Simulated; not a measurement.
Polarisability of the bismuth ion Bi+, [Hg] 6p2, at imaginary frequency. Calculated with a radial shooting solver on a logarithmic mesh with Libxc functionals: non-relativistic Kohn-Sham, exchange-only LDA, spin-unpolarised, spherical densities, point nucleus; relativity is left out, which matters for an element this heavy. Response by self-consistent Sternheimer equations with the Hartree and adiabatic exchange-only LDA kernel.

w (hartree)  alpha1(iw) (bohr^3)
0.00266                    32.98
0.0143                     32.93
0.0360                     32.62
0.0697                     31.66
0.118                      29.49
0.186                      25.68
0.280                      20.46
0.413                      14.86
0.605                      10.02
0.892                      6.454
1.35                       4.009
2.12                       2.326
3.59                       1.153
6.94                      0.4307
17.5                      0.1033

Static values: alpha1 = 32.98 bohr^3 (4.888 angstrom^3; uncoupled 57.80). C6 = 320.2, triple-dipole C9 = 7382 atomic units. One-pole (London) frequency 4 C6 / (3 alpha1^2) = 0.392 hartree, against 0.389 for minus the highest occupied eigenvalue. The dipole shielding factor is 0.988, as the force sum rule N/Z = 0.988 demands.

Time and hardware: the calculation behind this took 0.76 s of wall time on one thread (processor not recorded).
